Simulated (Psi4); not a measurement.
Relaxed torsion scan: SMILES COc1ccc(B(O)O)s1 (C5H7BO3S). Scanned: dihedral C1–O2–C3–S10; all other coordinates were relaxed at GFN2-xTB. Points at φ and −φ are mirror images.

Geometry of the scan point at 60° (Å):
```
17

C      3.1906     0.5433    -1.0033
O      2.6253     0.2075     0.2512
C      1.2824     0.0977     0.2820
C      0.4335     0.7238     1.1431
C     -0.9009     0.2968     0.9975
C     -1.0952    -0.6515     0.0345
B     -2.4301    -1.3305    -0.4064
O     -3.5668    -0.9519     0.2170
O     -2.5074    -2.2769    -1.3815
S      0.4313    -1.0600    -0.7114
H      4.2674     0.5684    -0.8514
H      2.9412    -0.2086    -1.7588
H      2.8403     1.5240    -1.3395
H      0.7643     1.4630     1.8494
H     -1.7177     0.6838     1.5789
H     -4.3454    -1.4101    -0.1021
H     -1.6845    -2.5229    -1.8013
```

Level of theory: PBE-D3(BJ)/def2-SVP // GFN2-xTB (Psi4).

Scanned values (°): -150, -120, -90, -60, -30, 0, 30, 60, 90, 120, 150, 180.

Task: Locate the minima and the barriers on this grid.

Result: Lower than their neighbours: 0° (0.0 kJ/mol), 180° (0.6 kJ/mol). Higher than their neighbours: -90° (11.7 kJ/mol), 90° (11.7 kJ/mol). The whole profile spans 11.7 kJ/mol.
